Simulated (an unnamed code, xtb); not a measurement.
One start, two levels: CH6F2Si2 (intended: SMILES C[SiH2][SiH](F)F), force-field geometry of the drawing.

```xyz
11

C      0.2982    -0.6271     1.5197
Si     0.4513    -0.6709    -0.3397
Si    -0.6135     1.0883    -1.2094
F     -2.2412     1.0291    -0.7732
F      0.0759     2.5086    -0.6174
H      0.8265    -1.5003     1.9542
H     -0.7737    -0.6642     1.8030
H      0.7509     0.3092     1.9056
H     -0.1507    -1.9106    -0.8520
H      1.8716    -0.6194    -0.7161
H     -0.4952     1.0574    -2.6747
```
Charge 0, spin multiplicity 1.

With GFN2-xTB (xtb 6.7.1) the first stationary point (very flat minimum (lowest mode 7i cm⁻¹; its symmetry is not resolved)) lies 10.2 kcal/mol below the start; the intended bonds are there; point group Cs.

Question: What does PBE0/def2-TZVP, restricted as run in the unnamed code give from the same start?

Answer: The same connectivity: the first stationary point (minimum) lies 9.62 kcal/mol below the start; the intended bonds are there; point group Cs.
Bond lengths (Å): C1–Si2 1.874, C1–H6 1.092, C1–H7 1.092, C1–H8 1.092, Si2–Si3 2.345, Si2–H9 1.490, Si2–H10 1.490, Si3–F4 1.597, Si3–F5 1.597, Si3–H11 1.483; angles (°): Si2–C1–H6 110.4, Si2–C1–H7 110.8, Si2–C1–H8 110.8, H6–C1–H7 108.3, H6–C1–H8 108.3, H7–C1–H8 108.3, C1–Si2–Si3 111.8, C1–Si2–H9 111.2, C1–Si2–H10 111.2, Si3–Si2–H9 107.3, Si3–Si2–H10 107.3, H9–Si2–H10 107.7, Si2–Si3–F4 109.7, Si2–Si3–F5 109.7 (the first ones only).  Bonds are judged by distance (1.2 times the sum of covalent radii, 1.32 for bridging hydrogen, 1.5 where pieces are held stiffly; atoms across a flat four-ring of two O, N, S or halogen bridges, and doubly bridged s-block atoms, are not joined).
